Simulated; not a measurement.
## Two structures, one formula

Two relaxed structures of C2H6BO (charge +1), singlet (PBE0-D4/def2-TZVP; forces vanish, vibrations not checked).

A:

```
10
angstrom
C -1.0095 1.5243 0.3876
O 0.9903 -1.5457 -0.4097
B 0.6723 -0.2083 0.1137
C -0.7171 0.3018 -0.0913
H -1.9951 1.9659 0.2797
H -0.2661 2.1227 0.9053
H 1.6118 0.2795 0.6416
H -1.4982 -0.2577 -0.6025
H 1.8685 -1.9479 -0.3175
H 0.3464 -2.1037 -0.8760
```

B:

```json
{"atom": "C1", "x (Å)": "-1.1390", "y (Å)": "1.6897", "z (Å)": "0.3771"}
{"atom": "O2", "x (Å)": "-0.2401", "y (Å)": "0.8821", "z (Å)": "0.1982"}
{"atom": "B3", "x (Å)": "0.8083", "y (Å)": "-0.0383", "z (Å)": "-0.0056"}
{"atom": "C4", "x (Å)": "0.4639", "y (Å)": "-1.4910", "z (Å)": "-0.3317"}
{"atom": "H5", "x (Å)": "-1.5294", "y (Å)": "2.2483", "z (Å)": "-0.4774"}
{"atom": "H6", "x (Å)": "-1.5303", "y (Å)": "1.8345", "z (Å)": "1.3874"}
{"atom": "H7", "x (Å)": "1.8651", "y (Å)": "0.4899", "z (Å)": "0.1125"}
{"atom": "H8", "x (Å)": "-0.5963", "y (Å)": "-1.7374", "z (Å)": "-0.3708"}
{"atom": "H9", "x (Å)": "0.9645", "y (Å)": "-2.1351", "z (Å)": "0.4019"}
{"atom": "H10", "x (Å)": "0.9332", "y (Å)": "-1.7427", "z (Å)": "-1.2916"}
```

Program: an electronic-structure code. Basis: def2-TZVPP. Cores are frozen in the correlated methods. B3LYP uses VWN-RPA correlation.

Question: Which structure is lower at CCSD(T), and by how much? (Judge from chemistry; the value comes from the calculation.)

Answer: The calculation gives: A, by 13.69 kcal/mol (electronic energy, against the other). By their contacts, A is C₂H₆BO ([CH2][CH][BH][OH2]), total charge +1 and B is C₂H₆BO ([CH2][O][BH][CH3]), total charge +1.

All methods give the same order:

```csv
method,E(B) − E(A) (kcal/mol)
PBE-D4,9.67
r2SCAN-D4,10.62
PBE0-D4,11.72
B3LYP-D4,10.67
wB97M-V,12.63
HF,9.85
MP2,15.44
CCSD,13.22
CCSD(T),13.69
```

No T1 diagnostic of these runs exceeds 0.018.

Labels in which every atom is bracketed show which atoms are joined, not bond orders.

For scale, one of the runs: CCSD(T)/def2-TZVPP, 208 basis functions, launched by `dft run in.yaml --threads 2 --pin off --events-out ev --progress --plain --max-ram 4352MiB`. The run took 110 s on 2 CPU threads of an Intel Xeon (shared host), with 2.9 GiB of host memory at its peak.
